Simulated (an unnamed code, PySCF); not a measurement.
In(H)2(Me)(PH3) (CH₈InP), SMILES P.[CH3][InH2] (of its parts, which are bonded in the computed structure), neutral, multiplicity 1.

Coordinates come from a B3LYP-D3(BJ)/def2-SVP optimisation. The structure was generated by enumeration; whether it is a known compound was not checked. The def2 effective core potentials stand for the cores of In; spin–orbit coupling is left out.

Vertical ionisation energy (IE) and electron affinity (EA) in eV. Rows of orbital energies are one-electron estimates. Where ΔSCF, EOM or ADC give a negative EA the extra electron is unbound and the value depends on the basis.

```json
[
 {"level": "−ε(HOMO), −ε(LUMO), HF/def2-TZVP (PySCF)", "IE": "9.71", "EA": "-1.85"},
 {"level": "−ε(HOMO), −ε(LUMO), PBE/def2-TZVP (PySCF)", "IE": "5.93", "EA": "1.13"},
 {"level": "ΔSCF, CAM-B3LYP/def2-SVPD (unnamed code), final states of multiplicity 2 and 2", "IE": "9.16", "EA": "-1.01"},
 {"level": "ΔSCF, PBE/def2-SVPD (unnamed code), final states of multiplicity 2 and 2", "IE": "8.87", "EA": "-0.73"}
]
```

What vertical singlet–triplet gap does ΔSCF give with CAM-B3LYP/def2-SVPD (unnamed code) and with PBE/def2-SVPD (unnamed code)? (An estimate is asked for; the answer gives what the named calculation found.)

5.59 and 5.09 eV (triplet above singlet where positive).
